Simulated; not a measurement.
A set of 12 reactions (redistribution), with CCSD(T)/CBS values in kJ/mol:

```tsv
reaction	ΔE
`BB(C)C[SiH3]` + `C[CH2][GaH][Cl]` → `BB(C)CC` + `[SiH3][CH2][GaH][Cl]`	-1.3
`C[Si](F)(F)[SiH3]` + `[CH3][AlH][CH]=O` → `O=C[Si](F)(F)[SiH3]` + `[CH3][AlH][CH3]`	14.3
`C[SiH](F)[ZnH]` + `C=C=C[SeH]` → `C=C=[CH][ZnH]` + `C[SiH](F)[SeH]`	-126.9
`C[SiH](Cl)I` + `CB(N)CCl` → `ClC[SiH](Cl)I` + `CB(C)N`	14.3
`O[SiH](Cl)O[SiH2]Cl` + `C[Se]B(F)F` → `O[Si@@H](Cl)O[Si@H](F)Cl` + `C[Se]BF`	-15.5
`O[Si](O)(F)[SeH]` + `C=C[SiH2]C=N` → `C=C[SiH2][Si](O)(O)F` + `N=C[SeH]`	85.4
`O[SiH](O)/C=C\[SiH2]F` + `F[SiH2][SiH3]` → `O[SiH](O)[SiH3]` + `F[SiH2]/C=C\[SiH2]F`	14.0
`F[CH](F)[GeH3]` + `N#CS[SiH3]` → `N#C[S][GeH3]` + `FC(F)[SiH3]`	1.2
`C[SiH2]O` + `BSC(=C)[SiH3]` → `BS[SiH2]C` + `C=C(O)[SiH3]`	79.9
`N=[C](O)[AlH][F]` + `F[CH2][GeH3]` → `F[CH2][AlH][F]` + `N=[C](O)[GeH3]`	0.7
`C[SiH2][SiH2]Cl` + `BOC1CO1` → `Cl[SiH2]OC1CO1` + `B[SiH2]C`	59.2
`C[Si](F)(F)[SiH3]` + `C[NH][GeH2][CH3]` → `[CH3][GeH2][NH][Si](C)(F)F` + `C[SiH3]`	-186.8
```

Gas-phase electronic energies from the program, PBE0-D4/def2-TZVP geometries. CBS: MP2 limit from def2 TZ/QZ plus the TZ coupled-cluster correction, frozen cores. This one scheme is used for every species. Double bonds are as drawn, so ΔE can hold a change between cis and trans. DFT in def2-TZVPP. B3LYP here is the variant with VWN-RPA as its local correlation; programs differ in this. def2 core potentials past Kr. For Ga, Ge, I, Se outer-core shells are correlated without core-valence functions, which leaves a few kJ/mol of doubt a bond. Scalar relativity is left out up to krypton. One conformer a species, not always the lowest.

Give the mean, mean absolute and largest difference (level minus CCSD(T)/CBS, kJ/mol) for: PBE-D4, r2SCAN-D4, PBE0-D4, B3LYP-D4, PBE, r2SCAN, B3LYP, HF/def2-TZVPP, MP2/def2-TZVPP, CCSD/def2-TZVPP, HF/def2-QZVPP, MP2/def2-QZVPP, HF/CBS(def2), MP2/CBS(def2). (An estimate is asked.)

Computed: 
```csv
level,mean,mean absolute,largest
PBE-D4,1.5,9.7,-26.5
r2SCAN-D4,-1.0,3.4,-13.0
PBE0-D4,0.8,6.4,-15.3
B3LYP-D4,0.2,4.6,-14.0
PBE,1.8,10.2,28.8
r2SCAN,-0.9,3.6,-12.3
B3LYP,0.6,5.6,13.3
HF/def2-TZVPP,-1.4,5.7,-15.2
MP2/def2-TZVPP,-1.3,2.7,-10.6
CCSD/def2-TZVPP,-0.2,1.9,4.2
HF/def2-QZVPP,-1.7,5.6,-15.8
MP2/def2-QZVPP,-1.4,3.1,-11.0
HF/CBS(def2),-1.7,5.6,-15.9
MP2/CBS(def2),-1.3,3.5,-11.8
```

The largest T1 diagnostic in the set is 0.015, for `C=C=[CH][ZnH]` (customary mark 0.02).

CCSD(T)/CBS is a level of theory with its own doubt, and the functionals carry their triple-zeta basis error, so these figures describe this set and don't rank the functionals.

Wall-clock times of runs on species here (6 to 16 atoms): PBE-D4/def2-TZVPP single point (47 runs), 0.75 to 6.5 s each on 2 to 4 threads, plus one NVIDIA H100 GPU for 6 of the runs; r2SCAN-D4/def2-TZVPP single point (47 runs), 1.4 to 10 s each on 2 to 4 threads, plus one NVIDIA H100 GPU for 6 of the runs; PBE0-D4/def2-TZVP relaxation (47 runs), 2.9 to 92 s each on 2 to 4 threads, plus one NVIDIA H100 GPU for 7 of the runs; PBE0-D4/def2-TZVP vibrational analysis (33 runs), 18 s to 7.8 min each on 2 to 4 threads, plus one NVIDIA H100 GPU for 2 of the runs. They ran on various AMD EPYC, Arm Neoverse and Intel Xeon processors (where recorded). Some hosts and some GPUs were shared with other jobs. The program was a development build.
